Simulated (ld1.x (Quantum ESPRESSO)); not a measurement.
**actinium (Ac) TM: all-electron and pseudo phase curves**

Ac (Z = 89), norm-conserving Troullier–Martins (Kleinman–Bylander form), made with ld1.x (Quantum ESPRESSO) 7.5 (PBEsol, scalar-relativistic). Core [Rn], reference 6d2 7s1 7p0. Waves: 7s (bound): rc 3.30 bohr; 7p (bound, empty): rc 3.85 bohr; 6d (bound): rc 3.95 bohr; 5f channel at 0.2 Ry: rc 3.15 bohr. Local part: the f channel. Core correction: Bessel-smoothed model core inside 1.80 bohr.

The phase is arctan(r·u′/u) with u = r·R(r), unwrapped; energies in Ry, scanned from -2 to 5 Ry. A pole is an energy at which the radial function vanishes at the test radius. The pseudo phase is shifted by a multiple of π to meet the all-electron one at the reference energy, and phase errors are pseudo minus all-electron; the curves can meet again beyond the range given. Levels narrower than the energy grid can be missing from the lists of poles. Where the grid stepped over a known ghost or core level, its pole and its step of π were put in at the level’s energy.

For each channel, where are the poles, and over which energies does the pseudopotential scatter like the atom?

| channel | radius (bohr) | reference energy (Ry) | poles, all-electron | poles, pseudo | unbroken range about the reference energy with phases within 0.05 rad | phase error 1 Ry above the reference energy (rad) |
| --- | --- | --- | --- | --- | --- | --- |
| s | 4.29 | -0.27 | 0.50, 4.05 | 0.46, 3.10 | below 1.1 | -0.018 |
| p | 4.29 | -0.08 | -1.40, 1.35 | -0.19, 1.25, 4.44 | -0.2 to 0.1 | -0.002 |
| d | 4.29 | -0.14 | 0.17, 2.81 | 0.20, 4.43 | below 0.5 | +0.143 |
| f | 4.29 | 0.20 | 0.12, 1.94 | 0.09, 1.08 | 0.1 to 0.3 | -0.414 |

Note: ghost states, extra bound levels that the all-electron valence spectrum of the same l lacks: s at -256.2 eV, p at -129.6 eV, s at -75.2 eV, d at -44.1 eV, p at -2.64 eV. A true bound ghost makes a file unfit for plane-wave use.

Phases in the p channel:

```csv
E (Ry),all-electron,pseudo
-2.00,1.379,1.392
-1.76,1.352,1.378
-1.52,1.219,1.361
-1.28,-1.730,1.340
-1.04,-1.794,1.311
-0.80,-1.843,1.269
-0.56,-1.910,1.202
-0.32,-2.029,1.076
-0.08,-2.310,-2.310
0.16,-3.198,-3.133
0.40,-4.154,-4.102
0.64,-4.463,-4.446
0.88,-4.591,-4.590
1.12,-4.663,-4.675
1.36,-4.713,-4.740
1.60,-4.755,-4.805
1.84,-4.794,-4.891
2.08,-4.838,-5.058
2.32,-4.897,-5.688
2.56,-4.992,-7.181
2.80,-5.202,-7.559
3.04,-5.952,-7.679
3.28,-7.173,-7.739
3.52,-7.530,-7.776
3.76,-7.657,-7.803
4.00,-7.723,-7.824
4.24,-7.765,-7.841
4.48,-7.794,-7.856
4.72,-7.817,-7.870
4.96,-7.836,-7.883
```

The calculation behind this took 1.9 s of wall time on one thread (processor not recorded).
